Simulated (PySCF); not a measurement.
These are TPSSh-D3(BJ)/def2-TZVP // B3LYP-D3(BJ)/def2-TZVP in PySCF 2.14.0 values and carry that method's errors. Gas-phase values, no solvent. One relaxed conformer stands for a flexible species; it need not be the lowest. Delta-SCF ions had no search for a lower state. 

Reference species (SMILES): `C(C)(=C1C=C1)F` (neutral, multiplicity 1).

The S1 oscillator strength is 0.012 and the HOMO is -5.03 eV. The vertical ionisation energy (Delta-SCF) is 7.67 eV.

Changed species: `FCC1=CC=C1` (F–C–C–C torsion 124°).

### Question
Give the shifts of the S1 oscillator strength, HOMO and vertical ionisation energy (Delta-SCF).

### Answer
the S1 oscillator strength hardly moves; the HOMO decreases by 0.18 eV, to -5.21 eV; the vertical ionisation energy (Delta-SCF) increases by 0.22 eV, to 7.89 eV.
